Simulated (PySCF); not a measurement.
Heteroatom series: benzo-fused heterole. Gas-phase values, no solvent. Strings in code marks are SMILES.

The adiabatic ionisation energy (no zero-point term) from two functionals at the same geometries (PBE0-D3(BJ)/def2-SVP), both in PySCF: PBE-D3(BJ)/def2-TZVP and ωB97X-D3(BJ)/def2-TZVP. 

```json
[
 {"species": "E = O (`c1ccc2occc2c1`)", "PBE-D3(BJ)/def2-TZVP (eV)": "8.03", "ωB97X-D3(BJ)/def2-TZVP (eV)": "8.22"},
 {"species": "E = [Se] (`c1ccc2[se]ccc2c1`)", "PBE-D3(BJ)/def2-TZVP (eV)": "7.73", "ωB97X-D3(BJ)/def2-TZVP (eV)": "8.05"},
 {"species": "E = [GaH] (`[CH]1=Cc2cccc[c]2[GaH]1`)", "PBE-D3(BJ)/def2-TZVP (eV)": "7.88", "ωB97X-D3(BJ)/def2-TZVP (eV)": "8.03"},
 {"species": "E = S(=O)(=O) (`C1=CS(c2ccccc12)(=O)=O`)", "PBE-D3(BJ)/def2-TZVP (eV)": "8.68", "ωB97X-D3(BJ)/def2-TZVP (eV)": "9.05"}
]
```

Over these rows, drawn at random from the members with no instability flagged (it was tested for open shells, ions and some series alone), PBE minus ωB97X-D3(BJ): mean -0.26 eV, from -0.38 eV to -0.15 eV.
